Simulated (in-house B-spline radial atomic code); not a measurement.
A calculation on the einsteinium ion Es²⁺ (with a hole in an inner shell): its settings, and results tabulated from the run. All numbers are computed (Dirac-Hartree-Fock, average of configuration; Fermi nucleus of rms radius 5.85048 fm) with a radial B-spline atomic code at the basis-set limit, not measured.

Command:
```bash
python run_scf.py task.json out
```
Settings (nuclear radius in fm, mass in u):
```
Z                99
configuration    2s2 2p6 3s2 3p6 3d10 4s2 4p6 4d10 4f14 5s2 5p6 5d10 5f11 6s2 6p6 7s2
hamiltonian      dirac
method           hf
spin_polarised   False
nucleus          fermi
rms_radius       5.85048
atomic_mass      252.08298
speed_of_light   137.035999084
```

Output (hartree, bohr):
```
 radial grid: 80 intervals, B-splines of order 8, outer radius 60 bohr

 iter        energy (Eh)    residual
    1      -23609.472073    2.55e+00
    2      -23620.911897    7.47e-01
    3      -23638.750120    1.64e-01
    4      -23639.366432    5.00e-02
    5      -23639.440149    9.71e-03
    6      -23639.443588    4.99e-03
    7      -23639.444072    1.82e-03
    8      -23639.444213    6.82e-04
    9      -23639.444227    4.35e-05
   10      -23639.444227    8.66e-06
   11      -23639.444227    6.47e-07

 total energy                    -23639.44423
 kinetic                           28539.7478
 electron-nucleus                 -63412.6985
 electron-electron                 11233.5065

 first-order corrections (not in the total)
   Gaunt                            19.3134
   retardation                      -2.0016
   frequency dependence             -0.1035
   self-energy                      12.6545
   Uehling                          -3.0044
   Wichmann-Kroll                    0.1724
   recoil                            0.0339

 orbital      occ     eigenvalue          <r>       <r^2>       <1/r>     <1/r^3>       r_max    small
 2s1/2      2.000     -1030.8810    0.0494684  0.00297593     37.0056           -     0.04263  3.75e-02
 2p1/2      2.000     -1009.9863    0.0392116  0.00197366     37.2744           -     0.02932  3.79e-02
 2p3/2      4.000      -790.2182    0.0504549  0.00310577     25.3195     48957.1     0.03923  3.10e-02
 3s1/2      2.000      -272.6969     0.128806   0.0191662     13.3814           -      0.1203  1.31e-02
 3p1/2      2.000      -259.7976     0.119596   0.0168359     13.3653           -      0.1099  1.31e-02
 3p3/2      4.000      -207.5198     0.139584   0.0226977     10.1935     12694.9      0.1293  1.11e-02
 3d3/2      4.000      -183.4430     0.119628   0.0168073      10.104     2308.87     0.09857  1.10e-02
 3d5/2      6.000      -173.2174     0.125495   0.0183697     9.50726     1676.82      0.1037  1.05e-02
 4s1/2      2.000       -75.6798     0.277201   0.0868874     5.74439           -      0.2661  4.91e-03
 4p1/2      2.000       -69.0618     0.272602   0.0847258     5.66541           -      0.2597  4.84e-03
 4p3/2      4.000       -54.6447     0.309512    0.108882     4.60683     3548.09      0.2955  4.10e-03
 4d3/2      4.000       -43.0519     0.302645    0.105512     4.43759     619.286      0.2819  3.88e-03
 4d5/2      6.000       -40.4082     0.313574    0.113037      4.2274     436.749      0.2921  3.69e-03
 4f5/2      6.000       -24.9130     0.296221    0.101814     3.98011     113.079      0.2437  3.32e-03
 4f7/2      8.000       -24.1822      0.30143    0.105269     3.90138     104.492      0.2481  3.25e-03
 5s1/2      2.000       -18.9031     0.565608    0.357579     2.58503           -      0.5412  1.67e-03
 5p1/2      2.000       -15.9583     0.579362    0.376937     2.48767           -       0.549  1.58e-03
 5p3/2      4.000       -12.2235     0.655472    0.482152     2.09128      889.09      0.6189  1.30e-03
 5d3/2      4.000        -7.5104     0.714395    0.579447     1.87576     133.468       0.653  1.08e-03
 5d5/2      6.000        -6.9213     0.741314    0.623711     1.79177     92.1224       0.676  1.02e-03
 5f5/2      4.714        -1.6387     0.976941     1.13441     1.34072     14.3917      0.7851  6.06e-04
 5f7/2      6.286        -1.5477      1.00331     1.19914     1.30454     12.9306      0.8009  5.78e-04
 6s1/2      2.000        -3.6588      1.23201     1.69549     1.09543           -       1.131  4.20e-04
 6p1/2      2.000        -2.6238      1.33824     2.01149    0.999379           -       1.206  3.58e-04
 6p3/2      4.000        -1.9414      1.57363     2.78329    0.821414     141.745       1.399  2.56e-04
 7s1/2      2.000        -0.7803      3.07783     10.5341    0.407985           -       2.766  6.54e-05
```

Run time, properties included: 3.1 s on 1 thread of Arm Neoverse N1 (shared host).

For the Dirac Hamiltonian the kinetic term is c α·p + (β - 1)c².
